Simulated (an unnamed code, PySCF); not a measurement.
Species: C$_{3}$H$_{7}$F (charge 0, singlet). 
Structure (B3LYP-D3(BJ)/def2-TZVP (unnamed code) minimum search):
SMILES: CCCF
```xyz
11

C      1.5972     0.1985     0.1045
C      0.4634    -0.7788    -0.1922
C     -0.8764    -0.3178     0.3362
F     -1.2573     0.8787    -0.2853
H      1.3939     1.1739    -0.3382
H      1.7230     0.3383     1.1809
H      2.5435    -0.1649    -0.2985
H      0.3757    -0.9435    -1.2696
H      0.6749    -1.7544     0.2580
H     -0.8372    -0.1203     1.4111
H     -1.6624    -1.0486     0.1336
```

Quantity: atomisation energy (electronic, to ground-state atoms), in eV. Cores are frozen in the correlated levels unless marked. Open shells are spin-unrestricted. Spin-orbit coupling is left out. No relativistic terms. The coupled-cluster limit lacks core correlation, which all-electron functionals hold. CBS(X,Y): correlation extrapolated as X^-3; Hartree-Fock from the larger set. [CCSD(T)-MP2]/basis is that difference in the basis named.

| level | program | atomisation energy (eV) |
|---|---|---|
| HF-D3(BJ)/def2-TZVPD | PySCF + dftd3 | 34.50 |
| PBE0-D4/def2-TZVPD | unnamed code + dftd4 | ___ |
| HSE06-D4/def2-TZVPD | unnamed code + dftd4 | ___ |
| CAM-B3LYP/def2-TZVPD | unnamed code | ___ |
| wB97M-V/def2-TZVPD | unnamed code | 44.03 |
| RI-MP2/CBS(aug-cc-pVTZ,aug-cc-pVQZ)+[CCSD(T)-MP2]/aug-cc-pVTZ | unnamed code | 44.03 |

Q: Complete the blanks.

A: 
- PBE0-D4/def2-TZVPD, atomisation energy (eV): 44.16
- HSE06-D4/def2-TZVPD, atomisation energy (eV): 44.19
- CAM-B3LYP/def2-TZVPD, atomisation energy (eV): 44.10
